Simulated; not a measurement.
Reactions of `N[SiH](O)[SiH2][SiH3]`.

Isolated molecules relaxed with PBE0-D4/def2-TZVP; ΔE leaves out vibrations. CCSD(T)/CBS adds triple-zeta CCSD(T) − MP2 to the extrapolated MP2 energy (def2 sets, frozen cores). This one scheme is used for every species. DFT in def2-TZVPP. Each species was taken in one conformer, which may not be the lowest.

```csv
reaction,CCSD(T)/CBS(def2) (kcal/mol)
`N[SiH](O)[SiH2][SiH3]` + `[SiH3]S` → `N[SiH](O)S[SiH3]` + `[SiH3][SiH3]`,?
`N[SiH](O)[SiH2][SiH3]` + `N[SiH](N)F` → `N[Si@H](O)N[Si@@H](N)F` + `[SiH3][SiH3]`,-21.4
`N[SiH](O)[SiH2][SiH3]` + HCl → `N[SiH](O)Cl` + `[SiH3][SiH3]`,-27.9
`N[SiH](O)[SiH2][SiH3]` + `C=N` → `C=N[SiH](N)O` + `[SiH3][SiH3]`,-13.2
```

Problem. Fill in the missing values. (An estimate is asked.)

Solution. The program gave: `N[SiH](O)[SiH2][SiH3]` + `[SiH3]S` → `N[SiH](O)S[SiH3]` + `[SiH3][SiH3]`: -19.0 kcal/mol.

Largest T1 diagnostic: 0.013, for `N[SiH](O)[SiH2][SiH3]`.

Wall times of runs on species here: PBE0-D4/def2-TZVP relaxation (10 runs), 0.65 to 78 s each. They ran on 2 to 4 threads of various AMD EPYC, Arm Neoverse and Intel Xeon processors (where recorded), plus one NVIDIA H100 GPU for 2 of the runs. Some shared hosts and GPUs; development build.
